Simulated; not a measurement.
Reaction (redistribution): `CB[SiH2]SC` + `BOC(C)C` → `BO[SiH2]SC` + `CBC(C)C`

Calculated with an electronic-structure code (gas phase, PBE0-D4/def2-TZVP geometries, no zero-point term in ΔE). CBS: MP2 limit from def2 TZ/QZ plus the TZ coupled-cluster correction, frozen cores. DFT in def2-TZVPP. B3LYP here is the variant with VWN-RPA as its local correlation; programs differ in this. Each species was taken in one conformer, which may not be the lowest.

`CB[SiH2]SC`:

Z-matrix (Å, degrees):
```
C
B 1 1.548
H 1 1.092 2 114.7
H 1 1.106 2 102.9 3 -113.9
H 1 1.091 2 116.0 3 130.8
Si 2 2.016 1 124.2 3 -153.5
H 2 1.201 1 119.1 3 30.2
S 6 2.134 2 109.6 1 2.4
H 6 1.495 2 110.6 1 123.5
H 6 1.495 2 111.2 1 -119.2
C 8 1.815 6 100.5 2 179.5
H 11 1.090 8 110.9 6 -61.0
H 11 1.090 8 107.2 6 -179.8
H 11 1.090 8 110.9 6 61.3
```

`BOC(C)C`:

Cartesian coordinates in Å:
```
B 1.651 1.488 0.305
O 0.807 0.741 -0.416
C -0.142 -0.142 0.187
C -1.530 0.321 -0.196
C 0.155 -1.549 -0.281
H 1.634 1.435 1.508
H 2.407 2.193 -0.298
H -0.020 -0.081 1.276
H -2.284 -0.335 0.244
H -1.711 1.338 0.155
H -1.649 0.304 -1.282
H 0.076 -1.611 -1.369
H -0.555 -2.253 0.159
H 1.163 -1.850 0.009
```

`BO[SiH2]SC`:

Z-matrix (Å, degrees):
```
Si
O 1 1.660
S 1 2.108 2 112.1
H 1 1.478 2 107.6 3 117.0
H 1 1.486 2 107.5 3 -121.1
B 2 1.347 1 130.7 3 99.3
C 3 1.818 1 99.4 2 -69.4
H 6 1.205 2 120.0 1 1.7
H 6 1.198 2 118.2 1 -178.1
H 7 1.090 3 111.1 1 69.2
H 7 1.090 3 111.1 1 -53.7
H 7 1.089 3 106.7 1 -172.4
```

`CBC(C)C`:

```xyz
16

C     0.153    2.177   -0.010
B     0.491    0.804   -0.662
C     0.313   -0.598    0.015
C    -0.455   -0.628    1.330
C    -0.205   -1.655   -0.963
H    -0.257    2.888   -0.734
H    -0.492    2.141    0.870
H     1.111    2.621    0.303
H     1.000    0.811   -1.755
H     1.367   -0.863    0.229
H    -0.041    0.068    2.063
H    -0.443   -1.627    1.778
H    -1.504   -0.355    1.177
H     0.384   -1.676   -1.883
H    -0.178   -2.654   -0.518
H    -1.244   -1.453   -1.241
```

```
             level  ΔE (kJ/mol)
         r2SCAN-D4       -156.4
          B3LYP-D4       -157.8
           ωB97X-V       -155.8
           ωB97M-V       -164.0
             B3LYP       -155.5
    MP2/def2-TZVPP       -173.1
SCS-MP2/def2-TZVPP       -169.5
SCS-MP2/def2-QZVPP       -171.6
```

**Question.** What does CCSD(T)/CBS give? (An estimate is asked.)

**Answer.** The calculation gave: -163.2 kJ/mol. The listed levels differ from it by 6.8, 5.4, 7.4, -0.8, 7.7, -9.9, -6.3, -8.4 kJ/mol.

Largest T1 diagnostic among the species: 0.012.

From PBE to PBE0 (25 % exact exchange), in def2-TZVPP and without D4, ΔE moves by −8.7 kJ/mol.

CCSD(T)/CBS has its own doubt, a few kJ/mol and more with outer-core shells, so smaller differences from it don't rank the levels.

Wall-clock times of runs on species here (12 to 16 atoms): PBE0-D4/def2-TZVPP single point (4 runs), 2.9 to 16 s each on 2 to 4 threads; B3LYP-D4/def2-TZVPP single point (4 runs), 4.1 to 17 s each on 2 to 4 threads; wB97X-V/def2-TZVPP single point (4 runs), 7 to 28 s each on 2 to 4 threads; wB97M-V/def2-TZVPP single point (4 runs), 11 to 35 s each on 2 to 4 threads; PBE0-D4/def2-TZVP relaxation (4 runs), 18 s to 2.2 min each on 2 to 4 threads, plus one NVIDIA H100 GPU for one of the runs; CCSD(T)/def2-TZVPP single point (4 runs), 18 s to 7.3 min each on 2 to 4 threads, plus one NVIDIA H100 GPU for one of the runs. The processor was Arm Neoverse N1 (where recorded). Some hosts and some GPUs were shared, and the program was a development build.
